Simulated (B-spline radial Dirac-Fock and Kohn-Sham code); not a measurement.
**Characteristic X-ray lines: Md²²⁺**

System: the Md²²⁺ ion, configuration [Xe] 4f14 5d10 6s1.

Model: Dirac-Fock energy differences between relaxed states, corrected for Breit and QED terms. Program: a radial B-spline solver. A line energy is the difference of two single-hole energies; the list is a selection of electric-dipole transitions between resolved j subshells. Correlation and solid-state effects are left out.

```tsv
line	energy (eV)	wavelength (Å)
Kβ2'	144102.4	0.086039
Kβ2''	143701.9	0.086279
Kβ1	139955.9	0.088588
Kβ3	138508.8	0.089514
Kα1	124164.0	0.099855
Kα2	118082.4	0.10500
Lγ4	28158.0	0.44032
Lγ6	27336.1	0.45356
Lγ3	26979.9	0.45954
Lγ2	26579.4	0.46647
Lγ1	26338.2	0.47074
Lγ5	25415.9	0.48782
Lβ3	22833.4	0.54300
Lβ1	22544.0	0.54997
Lβ4	21386.3	0.57974
Lβ5	21272.7	0.58283
Lβ2	20327.6	0.60993
Lβ15	20256.6	0.61207
Lη	19988.7	0.62027
Lβ6	19334.3	0.64126
Lα1	16735.2	0.74086
Lα2	16462.5	0.75313
Lℓ	13907.1	0.89152
Mγ	4535.7	2.7335
Mβ	4286.0	2.8928
Mα1	4032.6	3.0745
Mα2	4013.3	3.0893
Mζ1	3203.3	3.8706
Mζ2	3075.4	4.0314
```

Values without a named source are computed, but for edge energies of neutral atoms, which are taken from tables.
